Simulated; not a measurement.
Sn4+, configuration [Kr] 4d9 5s1 (not the ground configuration). Calculated with a radial shooting solver on a logarithmic mesh with Libxc functionals: scalar-relativistic Kohn-Sham, PBE, spin-polarised, spherical densities, finite nucleus; open shells are filled with parallel spins first (spin-orbit coupling, left out, can overturn this in heavy ions); Fermi nuclear charge, rms radius 4.6519 fm.

Normalised radial functions P(r) = r R(r), r in bohr:

| r | 4d down | 5s up | 5s down |
|---|---|---|---|
| 0.003055 | 0.0001 | 0.0567 | 0.0565 |
| 0.004009 | 0.0001 | 0.0692 | 0.0691 |
| 0.005305 | 0.0002 | 0.0835 | 0.0833 |
| 0.007019 | 0.0005 | 0.0981 | 0.0978 |
| 0.009213 | 0.0011 | 0.1106 | 0.1103 |
| 0.01219 | 0.0024 | 0.1186 | 0.1183 |
| 0.01613 | 0.0051 | 0.1166 | 0.1163 |
| 0.02117 | 0.0104 | 0.0991 | 0.0988 |
| 0.02801 | 0.0213 | 0.0591 | 0.0589 |
| 0.03706 | 0.0422 | -0.0058 | -0.0057 |
| 0.04865 | 0.0790 | -0.0859 | -0.0857 |
| 0.06437 | 0.1427 | -0.1633 | -0.1628 |
| 0.08517 | 0.2401 | -0.1947 | -0.1942 |
| 0.1118 | 0.3641 | -0.1390 | -0.1386 |
| 0.1479 | 0.4949 | 0.0178 | 0.0178 |
| 0.1957 | 0.5658 | 0.2088 | 0.2083 |
| 0.2569 | 0.4922 | 0.2905 | 0.2897 |
| 0.3399 | 0.2045 | 0.1455 | 0.1449 |
| 0.4497 | -0.2665 | -0.1835 | -0.1834 |
| 0.5903 | -0.7448 | -0.4298 | -0.4285 |
| 0.781 | -1.0407 | -0.3327 | -0.3306 |
| 1.033 | -1.0135 | 0.1263 | 0.1278 |
| 1.356 | -0.7493 | 0.6218 | 0.6208 |
| 1.795 | -0.4148 | 0.8431 | 0.8408 |
| 2.375 | -0.1655 | 0.6780 | 0.6809 |
| 3.117 | -0.0448 | 0.3518 | 0.3525 |
| 4.124 | -0.0067 | 0.1058 | 0.1057 |
| 5.457 | -0.0005 | 0.0161 | 0.0166 |

4d down: eigenvalue -72.443 eV, 1 radial node at r = 0.387 bohr, <r> = 1.04 bohr, 90 % of the charge inside 1.60 bohr. 5s up: eigenvalue -49.387 eV, 4 radial nodes at r = 0.0363, 0.144, 0.388, 0.968 bohr, <r> = 1.99 bohr, 90 % of the charge inside 2.84 bohr. 5s down (empty): eigenvalue -47.798 eV, 4 radial nodes at r = 0.0363, 0.144, 0.388, 0.967 bohr, <r> = 1.99 bohr, 90 % of the charge inside 2.84 bohr.

The run behind this took 0.17 s (wall time) on one thread (processor not recorded).
